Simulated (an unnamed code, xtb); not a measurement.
One start, two levels: C2H8Ge2 (intended: SMILES [CH2]1[GeH2][CH2][GeH2]1), every atom displaced at random, sigma 0.45 A.

```xyz
12

C     -0.7640     1.3252     0.4510
Ge     0.0900    -0.0922    -1.7650
C     -0.6390    -1.1216    -0.9886
Ge     0.5012     0.5308     0.5355
H     -0.7307     0.8361     1.8017
H      1.2666     1.2701     1.0571
H     -0.7954     0.8376    -1.2207
H      1.8836    -0.0197    -2.0054
H     -1.0676    -0.8297    -0.2865
H      0.2067    -1.4303    -1.2948
H     -1.4374    -0.4054     2.6217
H      1.4863    -0.9008     1.0941
```
Charge 0, spin multiplicity 1.

With GFN2-xTB in xtb the first stationary point (minimum of the loosely bound pieces) lies 620.4 kcal/mol below the start; it ends as a complex of C2H6Ge2 + H2 (closest contact H5···H12 2.6 Å), SMILES [GeH3][C@@H]1[CH2][Ge]1.[H][H]; point group C1.

**Question.** What does PBE0/def2-TZVP, restricted (unnamed code) give from the same start?

**Answer.** A different structure: the first stationary point (minimum) lies 638.4 kcal/mol below the start; it rearranges (lost C1–Ge2, C1–H6, Ge4–H11; formed C1–H11, Ge2–H6), SMILES [CH2]=[GeH][CH2][GeH3]; point group C1.
Bonds (Å): C1–Ge4 1.771, C1–H5 1.082, C1–H11 1.083, Ge2–C3 1.964, Ge2–H6 1.539, Ge2–H7 1.537, Ge2–H8 1.540, C3–Ge4 1.939, C3–H9 1.092, C3–H10 1.092, Ge4–H12 1.531; angles (°): Ge4–C1–H5 121.1, Ge4–C1–H11 121.8, H5–C1–H11 117.1, C3–Ge2–H6 109.7, C3–Ge2–H7 109.6, C3–Ge2–H8 110.0, H6–Ge2–H7 109.1, H6–Ge2–H8 108.9, H7–Ge2–H8 109.5, Ge2–C3–Ge4 113.7, Ge2–C3–H9 108.8, Ge2–C3–H10 108.4, Ge4–C3–H9 108.6, Ge4–C3–H10 109.0 (the first ones only). GFN2-xTB: Distances between the pieces and their soft modes are only loosely converged.
PBE0: Another start of this set ends 30.5 kcal/mol lower at this level (the intended four-membered ring, D2h: bonds 4 C–Ge, 4 C–H, 4 Ge–H; its two Ge atoms are close enough across the ring to meet the distance rule, but this is a contact, not a bond). Bonds are judged by distance (1.2 times the sum of covalent radii, 1.32 for bridging hydrogen, 1.5 where pieces are held stiffly; atoms across a flat four-ring of two O, N, S or halogen bridges, and doubly bridged s-block atoms, are not joined).
